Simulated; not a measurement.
`C[N](C)[SnH2][OH]` + `[SiH3]N[AsH2]` → `CN([SiH3])[AsH2]` + `C[NH][SnH2][OH]`  (substitution at a C–N bond)

Computed with an electronic-structure code on PBE0-D4/def2-TZVP structures; ΔE is electronic, products minus reactants. CCSD(T)/CBS is the MP2 limit (def2-TZVPP, def2-QZVPP) plus CCSD(T) − MP2 in def2-TZVPP, frozen cores. Functionals use def2-TZVPP. Elements past krypton have def2 core potentials. For As, Sn outer-core shells are correlated without core-valence functions, which leaves a few kJ/mol of doubt a bond. Scalar relativity is left out up to krypton. One conformer a species, not always the lowest.

`C[N](C)[SnH2][OH]`:

Z-matrix (Å, degrees):
```
C
N 1 1.441
H 1 1.094 2 110.9
H 1 1.103 2 113.5 3 -121.4
H 1 1.099 2 110.3 3 118.6
C 2 1.442 1 113.1 3 -179.3
Sn 2 2.015 1 120.4 3 32.1
H 6 1.099 2 110.2 1 59.7
H 6 1.103 2 113.3 1 -60.3
H 6 1.093 2 110.7 1 178.1
O 7 1.966 2 104.1 1 -150.4
H 7 1.708 2 106.0 1 -32.0
H 7 1.707 2 116.2 1 98.5
H 11 0.960 7 111.8 2 47.3
```

`[SiH3]N[AsH2]`:

```xyz
9

Si    0.853   -0.687   -0.457
N    -0.623    0.181   -0.615
As   -1.452    1.153    0.716
H     2.008    0.194   -0.123
H     1.130   -1.377   -1.745
H     0.728   -1.683    0.641
H    -0.982    0.394   -1.531
H    -1.459    0.045    1.769
H    -0.203    1.780    1.345
```

`CN([SiH3])[AsH2]`:

```xyz
12

C     1.610   -0.016   -0.044
N     0.202    0.239    0.219
Si   -0.915   -1.074    0.278
As   -0.363    1.952   -0.209
H     2.224    0.816    0.313
H     1.929   -0.915    0.492
H     1.837   -0.167   -1.108
H    -2.120   -0.639    1.028
H    -0.252   -2.216    0.967
H    -1.358   -1.544   -1.069
H    -1.157    1.655   -1.492
H    -1.638    1.909    0.626
```

`C[NH][SnH2][OH]`:

Cartesian coordinates in Å:
```
C -1.460 0.479 -0.681
N -0.823 -0.537 0.136
Sn 0.963 -0.200 0.997
O 2.344 0.287 -0.332
H -1.021 0.604 -1.679
H -2.525 0.255 -0.808
H -1.400 1.448 -0.178
H -0.933 -1.461 -0.255
H 1.416 -1.648 1.779
H 0.851 1.210 1.934
H 2.588 -0.436 -0.913
```

```
        level  ΔE (kcal/mol)
       PBE-D4            2.2
      PBE0-D4            2.6
HF/def2-QZVPP            3.4
 HF/CBS(def2)            3.4
```

Q: What does CCSD(T)/CBS give? (An estimate is asked.)

A: The calculation gave: +2.9 kcal/mol. The listed levels differ from it by -0.7, -0.3, 0.5, 0.5 kcal/mol.

Largest T1 diagnostic among the species: 0.013.

In def2-TZVPP, CCSD(T) changes the Hartree–Fock value by −0.7 kcal/mol (the triples alone add −0.2 kcal/mol) and MP2 changes it by −0.8 kcal/mol.

CCSD(T)/CBS has its own doubt, a few kJ/mol and more with outer-core shells, so smaller differences from it don't rank the levels.

Wall times of runs on species here (9 to 14 atoms): PBE-D4/def2-TZVPP single point (4 runs), 1.8 to 3.3 s each on 2 to 4 threads, plus one NVIDIA H100 GPU for one of the runs; MP2/def2-QZVPP single point (4 runs), 3.3 to 30 s each on 2 to 4 threads, plus one NVIDIA H100 GPU for one of the runs; PBE0-D4/def2-TZVP relaxation (4 runs), 16 to 40 s each on 2 to 4 threads, plus one NVIDIA H100 GPU for one of the runs; CCSD(T)/def2-TZVPP single point (4 runs), 4.5 s to 4.2 min each on 2 to 4 threads, plus one NVIDIA H100 GPU for one of the runs. They ran on various AMD EPYC and Arm Neoverse processors. The hosts and some GPUs were shared with other jobs. The program was a development build.
